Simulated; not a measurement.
Reactions of `[F][Mo]([F])([F])(=[S])[Cl]`.

Program: an electronic-structure code. Geometries: PBE0-D4/def2-TZVP. ΔE: electronic, gas phase. CCSD(T)/CBS adds triple-zeta CCSD(T) − MP2 to the extrapolated MP2 energy (def2 sets, frozen cores). This one scheme is used for every species. DFT in def2-TZVPP. def2 core potentials past Kr. For Br, Mg, Mo, Zr outer-core shells are correlated without core-valence functions, which leaves a few kJ/mol of doubt a bond. Scalar relativity is left out up to krypton. Each species was taken in one conformer, which may not be the lowest.

```json
{"reaction": "`[F][Mo]([F])([F])(=[S])[Cl]` + HCl → `[F][Mo]([F])(=[S])([Cl])[Cl]` + H–F", "ωB97M-V (kcal/mol)": "3.8"}
{"reaction": "`[F][Mo]([F])([F])(=[S])[Cl]` + H₂O → `[OH][Mo]([F])([F])([F])=[S]` + HCl", "ωB97M-V (kcal/mol)": "3.2"}
{"reaction": "`[F][Mo]([F])([F])(=[S])[Cl]` + H₂O → `[OH][Mo]([F])([F])(=[S])[Cl]` + H–F", "ωB97M-V (kcal/mol)": "6.1"}
{"reaction": "`[F][Mo]([F])([F])(=[S])[Cl]` + `CC([SiH3])BF` → `[F][Mo]([F])([F])([F])=[S]` + `CC([SiH3])BCl`", "ωB97M-V (kcal/mol)": "7.8"}
{"reaction": "`[F][Mo]([F])([F])(=[S])[Cl]` + `[OH][Zr]([SH])([SH])[SH]` → `[OH][Mo]([F])([F])(=[S])[Cl]` + `[F][Zr]([SH])([SH])[SH]`", "ωB97M-V (kcal/mol)": "-3.8"}
{"reaction": "`[F][Mo]([F])([F])(=[S])[Cl]` + `C=C(O)NC` → `[OH][Mo]([F])([F])(=[S])[Cl]` + `C=C(F)NC`", "ωB97M-V (kcal/mol)": "10.4"}
{"reaction": "`[F][Mo]([F])([F])(=[S])[Cl]` + `[OH][Mg][Br]` → `[OH][Mo]([F])([F])([F])=[S]` + `[Cl][Mg][Br]`", "ωB97M-V (kcal/mol)": "-15.8"}
{"reaction": "`[F][Mo]([F])([F])(=[S])[Cl]` + H–F → `[F][Mo]([F])([F])([F])=[S]` + HCl", "ωB97M-V (kcal/mol)": "-3.8"}
```

Problem. Give the CCSD(T)/CBS values in the same order. (Estimate.)

Solution. The program gave: -0.5, 5.5, 4.4, 9.9, -4.4, 9.7, -13.4, 0.1 kcal/mol.

Largest T1 diagnostic: 0.024, for `[OH][Mo]([F])([F])([F])=[S]`.

Wall-clock times of runs on species here (2 to 13 atoms): PBE0-D4/def2-TZVPP single point (16 runs), 0.15 to 6 s each on 2 to 4 threads; CCSD(T)/def2-TZVPP single point (16 runs), 0.25 s to 8.1 min each on 2 to 4 threads, plus one NVIDIA H100 GPU for one of the runs. They ran on various AMD EPYC, Arm Neoverse and Intel Xeon processors (where recorded). Some hosts and some GPUs were shared with other jobs. The program was a development build.
